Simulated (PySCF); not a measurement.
**Telling isomers of C6H9FOSi apart by NMR**

PySCF 2.14 calculation with NMR shieldings at PBE0/pcSseg-1/GIAO and GFN2-xTB geometry; one averaged value for each set of equivalent atoms, no relativistic terms, no solvent model, a single conformation.

Shifts are taken against calculated references (same method and geometry level): ¹H (31.72 ppm) and ¹³C (186.93 ppm) against TMS. Splittings of carbon signals by F and P are missing where no couplings were computed. Where no couplings were computed, multiplicities follow the n + 1 count of equivalent neighbours, and m marks all less simple cases (inequivalent or close neighbours, rings, F or P nearby). Shifts are as computed. Against solution values, carbons near 30 ppm lie about +3 ppm off and those near 130 ppm about +5 ppm. Of 1211 compounds with measured shifts, 218 miss one by over three times the rms of a fit or turn the order of signals round; such compounds aren't used in these exercises.

(1) Tabulate the signals of `C[SiH2]c1ccc(CF)o1`, `C=C[C@@H]1C(=C)[C@@H]1O[SiH2]F`, `C#C[C@@H]1COC[C@H](F)[SiH2]1` and their relative energies.

(2) What is the quickest way to tell C=C[C@@H]1C(=C)[C@@H]1O[SiH2]F from C#C[C@@H]1COC[C@H](F)[SiH2]1?

(3) What is the quickest way to tell C[SiH2]c1ccc(CF)o1 from C#C[C@@H]1COC[C@H](F)[SiH2]1?

(4) What is the quickest way to tell C[SiH2]c1ccc(CF)o1 from C=C[C@@H]1C(=C)[C@@H]1O[SiH2]F?

Results:

(1) 
```tsv
SMILES	carbon types	δC	δH	E rel. (kcal/mol)
C[SiH2]c1ccc(CF)o1	2×C 2×CH 1×CH2 1×CH3	162.0, 159.2, 129.7, 120.7, 79.2, -4.5	7.11 (m, 1H), 7.02 (m, 1H), 5.65 (m, 2H), 4.76 (q, 2H), 0.31 (t, 3H)	0.0
C=C[C@@H]1C(=C)[C@@H]1O[SiH2]F	1×C 3×CH 2×CH2	145.6, 142.9, 125.5, 116.7, 57.1, 34.6	6.25 (m, 1H), 6.10 (m, 1H), 5.78 (m, 1H), 5.58 (m, 1H), 5.36 (m, 1H), 4.93 (m, 1H), 4.85 (m, 1H), 4.46 (m, 1H), 2.34 (m, 1H)	0.3
C#C[C@@H]1COC[C@H](F)[SiH2]1	1×C 3×CH 2×CH2	85.1, 83.3, 76.6, 76.4, 75.3, 17.1	4.79 (m, 1H), 4.64 (m, 1H), 4.55 (m, 1H), 4.49 (m, 1H), 4.15 (m, 1H), 3.50 (m, 1H), 3.37 (m, 1H), 2.23 (m, 1H), 1.52 (d, 1H)	47.2
```

Energies are electronic energies at PBE0/pcSseg-1 on these geometries, without zero-point or thermal terms, each for the one conformer computed, which needn't be the lowest.

(2) Both give the same number of carbon signals, with the same numbers of each carbon type, so the positions decide. The first has a fully substituted alkene carbon (C) at 145.6 ppm, the second an alkyne carbon (C) at 85.1 ppm. In the proton spectra the most deshielded non-exchanging signals are 6.25 (m, 1H) and 4.79 (m, 1H).

(3) Both give the same number of carbon signals, but DEPT or the intensities differ. The first has a substituted aromatic carbon next to the ring oxygen (C) at 162.0 ppm, the second an alkyne carbon (C) at 85.1 ppm. In the proton spectra the most deshielded non-exchanging signals are 7.11 (m, 1H) and 4.79 (m, 1H).

(4) Both give the same number of carbon signals, but DEPT or the intensities differ. The first has a methyl carbon bonded to Si (CH3) at -4.5 ppm, the second a three-membered-ring carbon (CH) at 57.1 ppm. Their most deshielded carbons lie at 162.0 and 145.6 ppm. In the proton spectra the most deshielded non-exchanging signals are 7.11 (m, 1H) and 6.25 (m, 1H).

Time and hardware: 3 timed runs behind this (PBE0/pcSseg-1 NMR shielding; inputs of 18 atoms) needed 68 s to 1.8 min of wall time each, on one thread of Arm Neoverse N1 or Intel Xeon at 2.5 GHz. The hosts were shared, so the times are rough.
